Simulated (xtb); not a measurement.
Intended: F$_{6}$Pt, triplet, geometry from GFN2-xTB (such geometries of metal compounds can be far from the true shape), xtb with GFN2-xTB.

The xtb input:
```
$ xtb mol.xyz --gfn 2 --chrg 0 --uhf 2 --json

# file mol.xyz
7
Pt    0.00000000   -0.00000000   -0.00000000
F    -0.77525768    1.68750258   -0.26895888
F     1.51441387    0.81531248    0.75022963
F     0.79155193    0.09289196   -1.69877748
F    -0.79155193   -0.09289196    1.69877748
F    -1.51441387   -0.81531248   -0.75022963
F     0.77525768   -1.68750258    0.26895888
```

Output, abridged:

```
########################################################################
[ERROR] Program stopped due to fatal error
-2- reading geometry input 'mol.xyz' failed
-1- Error: Atom number missmatch in xyz file
 --> mol.xyz:1:1
  |
1 | 7
  | ^ found 6 atoms in input
  |
########################################################################
```

Question: Find the mistake and give the fix.

Answer: The XYZ file lacks its comment line. The program stops before any SCF cycle: `-1- Error: Atom number missmatch in xyz file`. Mend: add the second line.
```diff
 7
+
```
The mended run converges to -32.84490 Eh.
